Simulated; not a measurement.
Kinetic energies: the exact non-interacting value of the Kohn-Sham orbitals and orbital-free approximations, in hartree. Species: Cl16+ 1s1; Mn [Ar] 3d5 4s2; Pb14+ [Xe] 4f14; Og [Rn] 5f14 6d10 7s2 7p6; P [Ne] 3s2 3p3. Method: non-relativistic Kohn-Sham, PBE, spin-polarised, spherical densities, point nucleus; computed with a radial shooting solver on a logarithmic mesh with Libxc functionals. Every spin shell is full or empty, so the densities are truly spherical. Functionals are evaluated on that one density, not self-consistently.

| functional | Cl16+ | Mn | Pb14+ | Og | P |
|---|---|---|---|---|---|
| exact | 144.389 | 1149.84 | 19463.4 | 46322.7 | 340.654 |
| Thomas-Fermi | 132.47 | 1073.7 | 18568 | 44434 | 315.55 |
| von Weizsacker | 144.39 | 606.22 | 6863.4 | 14386 | 210.94 |
| TF + vW | 276.86 | 1679.9 | 25431 | 58819 | 526.49 |
| TF + vW/5 | 161.34 | 1194.9 | 19940 | 47311 | 357.74 |
| LC94 | 147.77 | 1149.7 | 19466 | 46336 | 341.32 |
| APBEK | 147.54 | 1150.8 | 19471 | 46340 | 341.76 |
| revAPBEK | 148.83 | 1154.0 | 19498 | 46392 | 343.03 |
| Perdew 92 | 148.54 | 1141.1 | 19332 | 46035 | 339.04 |
| Pearson | 141.15 | 1134.5 | 19300 | 45979 | 335.23 |
| DePristo-Kress | 148.79 | 1148.8 | 19424 | 46223 | 340.91 |
| Ernzerhof | 154.23 | 1146.1 | 19371 | 46111 | 341.20 |

Run times: 5 timed runs behind this took 0.08 to 0.55 s of wall time each (median 0.25 s), on one thread (processor not recorded).
